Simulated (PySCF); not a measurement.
Constitutional and geometric isomers with formula C2H4S2. Gas-phase values, no solvent. One relaxed conformer stands for each flexible species; it need not be the lowest. Strings in code marks are SMILES.

Quantity: vertical ionisation energy (energy after one electron is removed minus that of the parent at the parent's geometry), in eV.

Level 1: B3LYP/6-31G* // PBE-D3(BJ)/def2-TZVP (PySCF)
Level 2: PBE/6-31G* // PBE-D3(BJ)/def2-TZVP (PySCF)
Level 3: SVWN5/6-31G* // PBE-D3(BJ)/def2-TZVP (PySCF)
Level 4: minus the HOMO energy of SVWN5/6-31G* // PBE-D3(BJ)/def2-TZVP (PySCF)

```json
[
 {"species": "`S/C=C\\S` (H–S–C–C torsion 180°, C–C–S–H torsion -180°)", "level 1": "7.83", "level 2": "7.68", "level 3": "7.81", "level 4": "4.80"},
 {"species": "`CSC=S` (C–S–C–S torsion 180°)", "level 1": "8.56", "level 2": "8.48", "level 3": "8.67", "level 4": "5.23"},
 {"species": "`CC(=S)S` (S–C–S–H torsion 0°)", "level 1": "8.65", "level 2": "8.57", "level 3": "8.77", "level 4": "5.32"}
]
```
